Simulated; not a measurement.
**What each rung costs, and what it gives**

Saddle point of C$_{3}$H$_{13}$ClFNSi, closed shell (C₃H₉ClSi (C[Si](C)(C)Cl) + NH₃ + HF → C₃H₉FSi (C[Si](C)(C)F) + HCl + NH₃; bonds formed: Si1–F7, Cl2–H8, H6–N9; bonds broken: Si1–Cl2, H6–F7, H8–N9), PBE0-D4/def2-TZVP structure:

```csv
atom,x (Å),y (Å),z (Å)
Si1,-0.5759,0.1550,0.1108
Cl2,1.4569,1.5121,-0.0021
C3,-1.7490,-0.1939,-1.3213
C4,-1.3236,1.8003,0.7100
C5,-0.7064,-0.8888,1.6665
H6,2.0260,-1.1279,-0.8115
F7,0.5685,-1.0295,-0.6207
H8,2.8225,0.2265,-0.5409
N9,3.0347,-0.7733,-0.8438
H10,-1.7827,-1.2510,-1.5889
H11,-1.4098,0.3589,-2.2040
H12,-2.7579,0.1567,-1.0921
H13,-2.3739,1.6110,0.9645
H14,-0.8190,2.1932,1.5948
H15,-1.2978,2.5725,-0.0626
H16,-0.6820,-1.9592,1.4561
H17,-1.6229,-0.6505,2.2116
H18,0.1316,-0.6545,2.3309
H19,3.6342,-1.2488,-0.1800
H20,3.4265,-0.8087,-1.7774
```

Barriers are electronic and count from the start structure reached by relaxing down the imaginary mode.

Program: an electronic-structure code. Basis: as named in each row. Cores are frozen in the correlated methods. B3LYP uses VWN-RPA correlation. Extrapolation: Hartree–Fock as exp(−7.88 √X), correlation as X^−2.97.

Times are rough, for one single point on 4 threads of a shared host (AMD EPYC 7R13), with one NVIDIA H100 (or a share of it) where marked.

The estimate by CCSD(T) at an estimated basis limit (MP2 extrapolated from triple and quadruple zeta, plus CCSD(T) − MP2 in triple zeta) is 92.9 kJ/mol.

```csv
method,basis,time (s),barrier (kJ/mol),method less estimate
HF,STO-3G,under 1,166.3,73.4
PBE-D4,STO-3G,under 1,-11.3,-104.3
SPW92,def2-SVP,1,40.8,-52.1
B3LYP-D4,6-31G,2,25.6,-67.4
PBE-D4,def2-SVP,2,73.7,-19.3
PBE0-D4,def2-SVP,2,80.9,-12.1
r2SCAN-D4,def2-TZVPP,4 (H100),81.4,-11.5
PBE0-D4,def2-TZVPP,4 (H100),92.1,-0.8
BHLYP-D4,def2-TZVPP,4 (H100),100.2,7.2
r2SCAN0-D4,def2-TZVPP,4 (H100),87.9,-5.1
BLYP-D4,def2-TZVPP,5 (H100),90.9,-2.1
CCSD(T),def2-SVP,5 (H100),101.2,8.3
B97M-V,def2-TZVPP,5 (H100),91.3,-1.7
B3LYP-D4,def2-TZVPP,5 (H100),95.2,2.3
B2PLYP,def2-TZVPP,6 (H100),98.5,5.5
CAM-B3LYP-D4,def2-TZVPP,6 (H100),92.7,-0.3
SPW92,def2-TZVPP,6 (H100),51.2,-41.7
wB97X-V,def2-TZVPP,6 (H100),94.5,1.5
wB97M-V,def2-TZVPP,6 (H100),88.1,-4.9
PBE-QIDH,def2-TZVPP,6 (H100),94.8,1.8
RPA on PBE,def2-TZVPP,6 (H100),99.9,6.9
PBE-D4,def2-TZVPP,7 (H100),85.9,-7.0
wB97M-V,def2-SVP,8,75.8,-17.1
MP2,def2-QZVPP,9 (H100),93.8,0.8
CCSD(T),def2-TZVPP,32 (H100),98.6,5.6
```

All methods are single points on the PBE0-D4 structures; a negative value means that the method puts the saddle structure below the start.

The T1 diagnostic stays at or below 0.010.
